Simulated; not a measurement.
An input meant for Cd5Te4I2, a halide-capped cluster cut from zinc blende CdTe (2 I on the cations) (charge 0, singlet).

```yaml
crystal:
  periodic: [false, false, false]
  atoms:
    - {symbol: Cd, position_ang: [1.480010, -6.622343, -1.052873]}
    - {symbol: Cd, position_ang: [1.541322, -1.014470, -6.535467]}
    - {symbol: Cd, position_ang: [-4.460083, -2.418589, -2.443583]}
    - {symbol: Cd, position_ang: [0.123470, -1.153417, 5.109157]}
    - {symbol: Cd, position_ang: [0.050627, 5.146645, -1.057034]}
    - {symbol: Te, position_ang: [-1.652477, -6.236326, -6.305308]}
    - {symbol: Te, position_ang: [3.743941, -5.927826, 4.176820]}
    - {symbol: Te, position_ang: [3.830998, 4.183325, -5.710492]}
    - {symbol: Te, position_ang: [-4.529572, 1.651000, 1.711321]}
    - {symbol: I, position_ang: [0.064042, 2.330273, 9.887887]}
    - {symbol: I, position_ang: [-0.192278, 10.061729, 2.219595]}
basis:
  gaussian: {orbitals: def2-TZVPD, fitting: {mean_field: def2-universal-jkfit}}
hamiltonian: {xc: {name: PBE0}, dispersion: d3bj}
scf: {omitted_lower_state_checks: [starts]}
output: {forces: true}
```

```sh
$ dft run in.yaml --threads 2 --pin off --events-out ev --progress --plain --max-ram 32768MiB --backend cuda --devices 0, --max-vram 18GiB
```

It prints (some lines left out):

```
Functional definition: PBE0
2583 factors; integrals over basis functions are off by at most 5.5e-1 eV
mean field evaluation 1: about -68105.0576 eV, gradient 8.1e1 eV
mean field evaluation 2: about -66934.8331 eV, gradient 3.0e2 eV
mean field evaluation 4: about -67861.3537 eV, gradient 1.1e2 eV
mean field evaluation 8: about -68189.2158 eV, gradient 5.9e0 eV
mean field evaluation 16: about -68190.9943 eV, gradient 1.7e0 eV
mean field evaluation 32: about -68191.1861 eV, gradient 2.6e-2 eV
mean field evaluation 64: about -68191.1869 eV, gradient 1.4e-6 eV
mean field -68191.18694299 eV, -2505.9798985084 hartree, gradient 2.8e-10 eV, S^2 0.000000; 0 other end points of the search recorded, 0 dependent functions left out
reference -68191.18706728 eV, -2505.9799030759 hartree; 123, 123 occupied and 431, 431 virtual orbitals, 2583 factors
Total energy: -68191.30757050 eV, -2505.9843314876 hartree
Atom 0 at     1.480010    -6.622343    -1.052873 Å, force     0.012650     0.010273     0.039219 eV/Å
Atom 1 at     1.541322    -1.014470    -6.535467 Å, force     0.012756     0.039060     0.011195 eV/Å
Atom 2 at    -4.460083    -2.418589    -2.443583 Å, force     0.012458     0.020522     0.021076 eV/Å
Atom 3 at     0.123470    -1.153417     5.109157 Å, force     0.002515     0.029629     0.042704 eV/Å
Atom 4 at     0.050627     5.146645    -1.057034 Å, force     0.000897     0.044084     0.028653 eV/Å
Atom 5 at    -1.652477    -6.236326    -6.305308 Å, force     0.007642     0.024181     0.024751 eV/Å
Atom 6 at     3.743941    -5.927826     4.176820 Å, force    -0.038184     0.013468    -0.049264 eV/Å
Atom 7 at     3.830998     4.183325    -5.710492 Å, force    -0.039166    -0.048974     0.011553 eV/Å
Atom 8 at    -4.529572     1.651000     1.711321 Å, force     0.026299    -0.029504    -0.030697 eV/Å
Atom 9 at     0.064042     2.330273     9.887887 Å, force    -0.000299    -0.035440    -0.065737 eV/Å
Atom 10 at    -0.192278    10.061729     2.219595 Å, force     0.002433    -0.067298    -0.033453 eV/Å
Dipole moment:    -0.118863    -2.036649    -1.995835 e Å
Checks for a lower state left out: starts
```

In this input the geometry is stretched to more than twice its size. The calculation finished and met its thresholds. The result belongs to that input, not to the species as meant.

In the def2 sets Cd, I, Te take a core potential; there is no spin–orbit coupling.

Time and hardware: the calculation behind this (11 atoms in its input) took 50 s on one NVIDIA H100 GPU, with 2 threads of AMD EPYC 7R13. The host and GPU were shared, so the time is rough. The program was a development build.
